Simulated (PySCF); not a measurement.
PySCF 2.14 output of an unrestricted PBE0 calculation on a single atom or ion in cc-pVDZ-X2C (9s8p6d4f1g, 100 functions), with scalar relativity by spin-free X2C-1e:

```
SCF conv_tol = 1e-09
number electrons alpha = 49  beta = 43
    C. Adamo and V. Barone.,  J. Chem. Phys. 110, 6158 (1999)
    M. Ernzerhof and G. E. Scuseria.,  J. Chem. Phys. 110, 5029 (1999)
cycle= 1 E= -29573.6101909007  delta_E= -0.0131  |g|= 0.0394  |ddm|= 0.384
cycle= 2 E= -29573.6107186219  delta_E= -0.000528  |g|= 0.00908  |ddm|= 0.118
cycle= 3 E= -29573.6110417032  delta_E= -0.000323  |g|= 0.0062  |ddm|= 0.132
cycle= 4 E= -29573.6113390363  delta_E= -0.000297  |g|= 0.00598  |ddm|= 0.114
cycle= 5 E= -29573.6111360384  delta_E= 0.000203  |g|= 0.00582  |ddm|= 0.0773
cycle= 6 E= -29573.6093372431  delta_E= 0.0018  |g|= 0.0217  |ddm|= 1.12
cycle= 7 E= -29573.6093141784  delta_E= 2.31e-05  |g|= 0.0226  |ddm|= 0.0343
cycle= 8 E= -29573.6094631363  delta_E= -0.000149  |g|= 0.0167  |ddm|= 0.176
cycle= 9 E= -29573.6094825476  delta_E= -1.94e-05  |g|= 0.0156  |ddm|= 0.00717
cycle= 10 E= -29573.6095074404  delta_E= -2.49e-05  |g|= 0.00882  |ddm|= 0.197
cycle= 11 E= -29573.6095388035  delta_E= -3.14e-05  |g|= 0.000933  |ddm|= 0.06
cycle= 12 E= -29573.6095387255  delta_E= 7.8e-08  |g|= 0.000229  |ddm|= 0.0192
cycle= 13 E= -29573.6095386666  delta_E= 5.89e-08  |g|= 5.21e-05  |ddm|= 0.0092
cycle= 14 E= -29573.6095386603  delta_E= 6.26e-09  |g|= 3.21e-06  |ddm|= 0.00407
cycle= 15 E= -29573.6095386603  delta_E= 2.18e-11  |g|= 4.54e-07  |ddm|= 0.000333
converged SCF energy = -29573.6095386603  <S^2> = 12.001492  2S+1 = 7.0004264
```

The run itself started from symmetry-adapted Hartree-Fock orbitals and held the occupation by maximum overlap, on a logarithmic radial grid, so the iterations belong to that start.

Task: Which element, charge and spin multiplicity is this?

Result: Pu²⁺ (plutonium, charge +2), multiplicity 7; the state was [Rn] 5f5 7s1, one real determinant (an excited configuration).

⟨L²⟩ = 24.41 against 30 for a pure H term, so this real determinant mixes terms. Spin-orbit coupling, absent here, splits the open shell strongly.
